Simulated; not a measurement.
The mean radii <r> (bohr) of the occupied orbitals of an atom or ion are listed with their occupations. All-electron calculation, non-relativistic Kohn-Sham, PBE, spin-polarised, spherical densities, point nucleus. Program: a radial shooting solver on a logarithmic mesh with Libxc functionals.

| orbital | occ. | <r> |
|---|---|---|
| 1s | 2 | 0.01759 |
| 2s | 2 | 0.07381 |
| 2p | 6 | 0.06229 |
| 3s | 2 | 0.1847 |
| 3p | 6 | 0.1754 |
| 3d | 10 | 0.1524 |
| 4s | 2 | 0.3959 |
| 4p | 6 | 0.3961 |
| 4d | 10 | 0.3937 |
| 4f | 14 | 0.3823 |

Name the element and its charge. Open shells, if any, are filled with parallel spins first.

Answer. Z = 86, radon, charge +26: Rn26+ in [Kr] 4d10 4f14. The 1s radius gives Z: for a bare nucleus <r> = 1.5/Z, 0.01744 bohr for Z = 86, and screening makes it slightly larger (0.01759 here). The occupations add up to 60, and the charge is Z minus that.

The calculation behind this took 0.18 s on one thread (processor not recorded).
